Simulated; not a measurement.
Consider the substitution at a C–Si bond: `O[SiH2][CH2][ZnH]` + CH₃OH → `CO[CH2][ZnH]` + silanol.

Calculated with an electronic-structure code (gas phase, PBE0-D4/def2-TZVP geometries, no zero-point term in ΔE). CCSD(T)/CBS is the MP2 limit (def2-TZVPP, def2-QZVPP) plus CCSD(T) − MP2 in def2-TZVPP, frozen cores. This one scheme is used for every species. DFT in def2-TZVPP. B3LYP here is the variant with VWN-RPA as its local correlation; programs differ in this. Scalar relativity is left out up to krypton. One conformer a species, not always the lowest.

`O[SiH2][CH2][ZnH]`:

```xyz
10

O     0.679   -1.389   -0.069
Si    0.456    0.002   -0.977
C    -0.550    1.047    0.145
Zn   -0.762   -0.109    1.727
H     1.186   -2.119   -0.429
H     1.792    0.569   -1.318
H    -0.224   -0.364   -2.253
H    -0.048    1.977    0.424
H    -1.528    1.299   -0.271
H    -1.001   -0.913    3.021
```

CH₃OH:

Z-matrix (Å, degrees):
```
C
O 1 1.409
H 1 1.097 2 112.4
H 1 1.090 2 107.0 3 -118.5
H 1 1.097 2 112.4 3 123.0
H 2 0.959 1 108.5 3 -61.6
```

`CO[CH2][ZnH]`:

```xyz
10

C    -0.165   -1.482    0.670
O    -0.030   -0.088    0.711
C     0.065    0.484   -0.582
Zn    0.248    2.425   -0.348
H    -0.232   -1.843    1.698
H    -1.073   -1.780    0.126
H     0.699   -1.953    0.180
H    -0.827    0.231   -1.179
H     0.925    0.060   -1.125
H     0.390    3.948   -0.151
```

`O[SiH3]`:

Cartesian coordinates in Å:
```
O -0.737 -0.946 -0.453
Si 0.138 0.370 0.014
H -0.586 -1.770 0.010
H -0.117 0.722 1.439
H -0.298 1.480 -0.863
H 1.601 0.144 -0.146
```

| level | ΔE (kJ/mol) |
| --- | --- |
| r2SCAN-D4 | 128.4 |
| B3LYP-D4 | 117.6 |
| PBE | 118.8 |
| r2SCAN | 127.8 |
| PBE0 | 125.3 |
| HF/def2-TZVPP | 114.1 |
| MP2/def2-TZVPP | 131.6 |
| CCSD/CBS(def2) | 128.5 |

Problem. What does CCSD(T)/CBS give? (Estimate.)

Solution. Computed: +129.5 kJ/mol. The listed levels differ from it by -1.1, -11.9, -10.7, -1.7, -4.2, -15.4, 2.1, -1.0 kJ/mol.

Largest T1 diagnostic among the species: 0.014.

The D4 term adds +5.2 kJ/mol with B3LYP and +2.7 kJ/mol with PBE0; it sums over pairs of atoms, weighted by their polarisabilities, and B3LYP, whose exchange is more repulsive, gets the larger term. From PBE to PBE0 (25 % exact exchange), in def2-TZVPP and without D4, ΔE moves by +6.5 kJ/mol.

Wall-clock times of runs on species here (6 to 10 atoms): PBE0-D4/def2-TZVPP single point (4 runs), 1 to 3.8 s each on 2 to 4 threads; B3LYP-D4/def2-TZVPP single point (4 runs), 1.2 to 6.5 s each on 2 to 4 threads; MP2/def2-QZVPP single point, 4.3 s on 2 threads; CCSD(T)/def2-TZVPP single point (2 runs), 5.5 to 6.5 s each on 2 threads; PBE0-D4/def2-TZVP vibrational analysis (3 runs), 22 to 98 s each on 2 to 4 threads; CCSD(T)/def2-QZVPP single point, 87 s on 2 threads. They ran on Arm Neoverse V1 or Arm Neoverse V2 (where recorded). Some hosts were shared with other jobs. The program was a development build.
